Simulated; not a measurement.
Trial structure: [H7Si3]+, multiplicity 1.

```xyz
10

Si     2.1136     0.4477    -0.1934
Si     0.0765    -0.7235    -0.4152
Si    -1.8928     0.1873     0.5294
H      3.5167     0.0461    -0.0681
H      2.2558     1.9031    -0.1695
H      0.0992    -0.9279    -1.8717
H      0.5549    -2.0297     0.1248
H     -2.8472    -0.8910     0.5489
H     -2.3216     1.3153    -0.3361
H     -1.5551     0.6725     1.8508
```
Charge +1, spin multiplicity 1.

Calculation: PBE/def2-TZVP, unrestricted as run.

After 30 energy evaluations the energy has fallen by 0.92 eV and it rearranges. Against the intended bonding: No longer counted as bonds: Si2–Si3 (2.37 → 2.67 Å). Newly counted as bonds: Si1–Si3 (4.08 → 2.34 Å), Si2–H8 (3.08 → 1.69 Å). The end point (C2v): minimum.

Final geometry:
```xyz
10

Si     1.3460     0.6759     0.0247
Si     0.1380    -1.1614    -0.7644
Si    -0.8713     0.7929     0.7513
H      2.3216     0.3526     1.0950
H      1.6986     1.6671    -1.0218
H     -0.4230    -1.1584    -2.1417
H      0.1888    -2.4640    -0.0486
H     -1.2904    -0.6465    -0.0258
H     -1.8644     1.6250     0.0212
H     -1.2439     0.3167     2.1100
```

No other multiplicity that converged ends lower. At the end point <S²> = 0.00. Bonds are judged by distance (1.2 times the sum of covalent radii, 1.32 for bridging hydrogen, 1.5 where pieces are held stiffly; atoms across a flat four-ring of two O, N, S or halogen bridges, and doubly bridged s-block atoms, are not joined).
